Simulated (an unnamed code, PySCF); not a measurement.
C4H7NO, SMILES C(=N\C=C)/CO. Atoms are numbered in the order given.

```xyz
13

C      2.9900    -0.4387    -0.1943
C      1.8272    -0.1414     0.3909
N      0.6399    -0.0230    -0.3563
C     -0.4255     0.2800     0.2665
C     -1.7437     0.4492    -0.4416
O     -2.8030    -0.1551     0.2661
H      3.9094    -0.5299     0.3896
H      3.0351    -0.5938    -1.2761
H      1.7647     0.0205     1.4803
H     -0.4528     0.4349     1.3660
H     -1.6377     0.0778    -1.4774
H     -1.9799     1.5259    -0.4967
H     -2.6655    -1.1091     0.2446
```

Geometry: ωB97X-D3(BJ)/def2-SVP. The structure was generated by enumeration; whether it is a known compound was not checked. The values are those of a single conformer.

Two levels are set side by side: PBE-D3(BJ)/def2-SVP (unnamed code) and ωB97X-D3(BJ)/def2-SVP (PySCF). Each level has its own optimised geometry; the coordinates shown are those of the second. Frequencies come from the Hessian of PySCF at each geometry. Differences are taken from unrounded values.

```json
[
 {"quantity": "mean bond length (Å)", "ωB97X-D3(BJ)": "1.209"},
 {"quantity": "bond C1–C2 (Å)", "ωB97X-D3(BJ)": "1.335"},
 {"quantity": "bond C2–N3 (Å)", "ωB97X-D3(BJ)": "1.408"},
 {"quantity": "bond N3–C4 (Å)", "ωB97X-D3(BJ)": "1.271"},
 {"quantity": "bond C4–C5 (Å)", "ωB97X-D3(BJ)": "1.506"},
 {"quantity": "bond C5–O6 (Å)", "ωB97X-D3(BJ)": "1.410"},
 {"quantity": "bond C1–H7 (Å)", "ωB97X-D3(BJ)": "1.093"},
 {"quantity": "bond C1–H8 (Å)", "ωB97X-D3(BJ)": "1.094"},
 {"quantity": "bond C2–H9 (Å)", "ωB97X-D3(BJ)": "1.103"},
 {"quantity": "bond C4–H10 (Å)", "ωB97X-D3(BJ)": "1.111"},
 {"quantity": "bond C5–H11 (Å)", "ωB97X-D3(BJ)": "1.105"},
 {"quantity": "bond C5–H12 (Å)", "ωB97X-D3(BJ)": "1.104"},
 {"quantity": "bond O6–H13 (Å)", "ωB97X-D3(BJ)": "0.964"},
 {"quantity": "highest harmonic wavenumber (cm⁻¹)", "ωB97X-D3(BJ)": "3880"},
 {"quantity": "mean harmonic wavenumber (cm⁻¹)", "ωB97X-D3(BJ)": "1434"},
 {"quantity": "zero-point energy (kcal/mol)", "ωB97X-D3(BJ)": "67.65"}
]
```

Task: What does PBE-D3(BJ) give, and how far is it from ωB97X-D3(BJ)? (An estimate is asked for; the answer gives what the named calculation found.)

Result: 
```
quantity                            PBE-D3(BJ)  PBE-D3(BJ) minus ωB97X-D3(BJ)
----------------------------------  ----------  -----------------------------
mean bond length (Å)                     1.216                          0.007
bond C1–C2 (Å)                           1.350                          0.015
bond C2–N3 (Å)                           1.394                         -0.014
bond N3–C4 (Å)                           1.287                          0.016
bond C4–C5 (Å)                           1.503                         -0.002
bond C5–O6 (Å)                           1.419                          0.009
bond C1–H7 (Å)                           1.099                          0.007
bond C1–H8 (Å)                           1.101                          0.007
bond C2–H9 (Å)                           1.114                          0.011
bond C4–H10 (Å)                          1.121                          0.010
bond C5–H11 (Å)                          1.116                          0.010
bond C5–H12 (Å)                          1.113                          0.010
bond O6–H13 (Å)                          0.975                          0.011
highest harmonic wavenumber (cm⁻¹)        3694                           -186
mean harmonic wavenumber (cm⁻¹)           1372                            -62
zero-point energy (kcal/mol)             64.70                          -2.94
```

GGA bonds tend to be longer and softer than those of functionals with exact exchange. Differences between two approximate levels are no errors against the true value.
